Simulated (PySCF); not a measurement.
Cl$_{2}$Mg (SMILES [Cl][Mg][Cl]), singlet, geometry from GFN2-xTB (such geometries of metal compounds can be far from the true shape).

The PySCF input:
```python
from pyscf import gto, scf, dft

mol = gto.M(
    atom='''
Mg    0.193997    0.278208    0.272822
Cl    1.387431    0.247934   -1.484504
Cl   -1.524370   -0.444316    1.291924
''',
    basis='cc-pvdz',
    charge=0,
    spin=0,
    verbose=4,
    symmetry=True,
)

mf = dft.RKS(mol)
mf.xc = 'm062x'
mf.kernel()
mf.analyze()
```

Task: What does this run give for the total energy, nuclear repulsion energy, number of basis functions, HOMO-LUMO gap?

Result: 
```
Item                              Result
-------------------------  -------------
total energy               -1120.5725 Eh
nuclear repulsion energy     139.0881 Eh
number of basis functions             54
HOMO-LUMO gap                    8.55 eV
```
